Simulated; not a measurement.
The gradient vanishes at this geometry of SiH2(OH)2 (point group C2).

```xyz
7

Si     0.3068     0.3068     0.0000
H      1.2867     0.4868    -1.1084
H      0.4868     1.2867     1.1084
O     -1.2501     0.5853    -0.5049
H     -1.5323     0.1169    -1.3059
O      0.5853    -1.2501     0.5049
H      0.1169    -1.5323     1.3059
```
Charge 0, spin multiplicity 1.

Q: Minimum or saddle, according to PBE-D3(BJ)/def2-TZVP, restricted?

A: Minimum. Modes (cm⁻¹): 245, 294, 354, 598, 729, 786, 846, 869, 903, 929, 935, 2186 (the lowest ones). The finite-difference Hessian keeps the D3 coordination weights fixed.
